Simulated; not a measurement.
Np, 93 electrons, occupied as [Rn] 5f2 6d1 7s2 7p2 (not the ground configuration). Calculated with a radial shooting solver on a logarithmic mesh with Libxc functionals: scalar-relativistic Kohn-Sham, PBE, spin-unpolarised, spherical densities, point nucleus.

Normalised radial functions P(r) = r R(r), r in bohr:

```
   r/bohr * 6p (the largest magnitude, 0.925, reaches the edge; | marks zero)
 0.001675                             *
 0.002325                             *
 0.003227                             *
  0.00448                             |*
 0.006169                             |*
 0.008564                             | *
  0.01189                             |  *
  0.01637                             |   *
  0.02273                             |    *
  0.03155                             |    *
  0.04345                             |   *
  0.06031                             *
  0.08372                        *    |
   0.1162                      *      |
   0.1601                            *|
   0.2222                             |       *
   0.3084                             |       *
   0.4248                        *    |
   0.5897              *              |
   0.8186                          *  |
    1.127                             |                 *
    1.565                             |                          *
    2.172                             |                  *
    3.016                             |      *
    4.153                             |*
    5.765                             *
    8.003                             *
    11.02                             *
     15.3                             *
```

6p: eigenvalue -33.515 eV, 4 radial nodes at r = 0.0586, 0.167, 0.383, 0.862 bohr, <r> = 1.69 bohr, 90 % of the charge inside 2.41 bohr.

The calculation behind this took 0.3 s (wall time) on one thread (processor not recorded).
